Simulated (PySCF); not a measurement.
Isomers of C5H8O3, one GFN2-xTB conformer each. Single-point energies are computed at PBE0/pcSseg-1 (PySCF, gas phase, no added dispersion term), electronic only.

**Question.** Rank them by PBE0/pcSseg-1 energy, lowest first (kJ/mol).
A. `[CH2:1]=[CH:2][O:3][CH2:4][O:5][C:6]([CH3:7])=[O:8]` with C1–C2–O3–C4 -1°, C2–O3–C4–O5 -79°, O3–C4–O5–C6 121°, C4–O5–C6–C7 -177°
B. `[CH3:1][O:2][CH2:3][C:4](=[C:5]=[O:6])[O:7][CH3:8]` with C1–O2–C3–C4 -63°, O2–C3–C4–C5 -80°, C3–C4–O7–C8 109°
C. `[O:1]=[CH:2][C@@H:3]1[CH2:4][O:5][C@@H:6]1[CH2:7][OH:8]` with O1–C2–C3–C4 177°, O5–C6–C7–O8 -52°, C6–C7–O8–H 55°
D. `[CH3:1][CH2:2][C@@H:3]1[CH2:4][O:5][C:6](=[O:7])[O:8]1` with C1–C2–C3–C4 179°
E. `[O:1]=[CH:2][C@@H:3]1[CH2:4][O:5][C@H:6]1[CH2:7][OH:8]` with O1–C2–C3–C4 -147°, O5–C6–C7–O8 49°, C6–C7–O8–H -53°

**Answer.** D (0.0), A (112.8), E (205.9), C (209.3), B (300.0).

As drawn, the lowest has a C(=O)–O unit, which the highest lacks; the highest has cumulated double bonds and a C=C bond outside aromatic rings, which the lowest lacks. Neighbours about 10 kJ/mol apart or less (O=C[C@@H]1CO[C@H]1CO and O=C[C@@H]1CO[C@@H]1CO) can change places with a better method, another conformer or zero-point energy. O=C[C@@H]1CO[C@H]1CO and O=C[C@@H]1CO[C@@H]1CO are stereoisomers, 3.4 kJ/mol apart in the conformers taken. GFN2-xTB itself gives, in the same order: 0.0, 158.2, 252.5, 253.8, 286.2. Both levels put the same isomer lowest; measured from each level's own lowest isomer, the values differ by up to 46.6 kJ/mol (O=C[C@@H]1CO[C@H]1CO: 252.5 against 205.9).

**Question.** Which frontier levels, dipoles and rotational constants go with these structures?

**Answer.** 
| SMILES | HOMO (eV, PBE0/pcSseg-1) | LUMO (eV) | dipole (D) | A, B, C (MHz) |
| --- | --- | --- | --- | --- |
| CC[C@@H]1COC(=O)O1 | -8.54 | 0.97 | 5.68 | 4112, 1515, 1202 |
| C=COCOC(C)=O | -7.08 | 0.09 | 1.31 | 3633, 1374, 1215 |
| O=C[C@@H]1CO[C@H]1CO | -7.65 | -1.06 | 2.14 | 3382, 1440, 1188 |
| O=C[C@@H]1CO[C@@H]1CO | -7.29 | -0.69 | 2.85 | 2848, 2114, 1527 |
| COCC(=C=O)OC | -6.62 | -1.52 | 2.55 | 2403, 1583, 1098 |

Timing: 5 timed runs behind this (PBE0/pcSseg-1 NMR shielding; inputs of 16 atoms) needed 24 to 40 s of wall time each (median 36 s), on one thread of Arm Neoverse N1 (where recorded). Some hosts were shared, so the times are rough.
